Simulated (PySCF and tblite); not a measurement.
Values are calculated unless marked as measured or tabulated.
5 regioisomers of C5H5FO:

```tsv
isomer	SMILES
A	[CH3:1][c:2]1[cH:3][cH:4][o:5][c:6]1[F:7]
B	[CH3:1][c:2]1[o:3][cH:4][cH:5][c:6]1[F:7]
C	[CH3:1][c:2]1[cH:3][cH:4][c:5]([F:6])[o:7]1
D	[CH3:1][c:2]1[cH:3][c:4]([F:5])[cH:6][o:7]1
E	[CH3:1][c:2]1[cH:3][o:4][cH:5][c:6]1[F:7]
```

Protocol: conformer search, at most 6 conformers an isomer, GFN2-xTB geometries, energies PBE0/def2-SVP (IEF-PCM, water) (D3(BJ) added where defined), weights at 298.15 K with GFN2-xTB thermal terms. Programs: PySCF with density fitting and tblite.

Q: Rank the isomers by free energy at 298.15 K.

A: 
```csv
isomer,ΔG (kcal/mol),"ΔE, lowest conformer",conformers,largest weight %,rms dipole (D)
C,0.0,0.0,1,100,2.36
A,2.5,2.4,1,100,2.24
B,2.7,2.8,1,100,1.07
D,2.8,2.9,1,100,2.11
E,5.0,5.1,1,100,1.41
```

Run time: the run behind this (12 atoms in its input) took 77 s (wall time) on one thread of Arm Neoverse V2, with a peak memory of 0.68 GiB. The host was shared with other jobs.
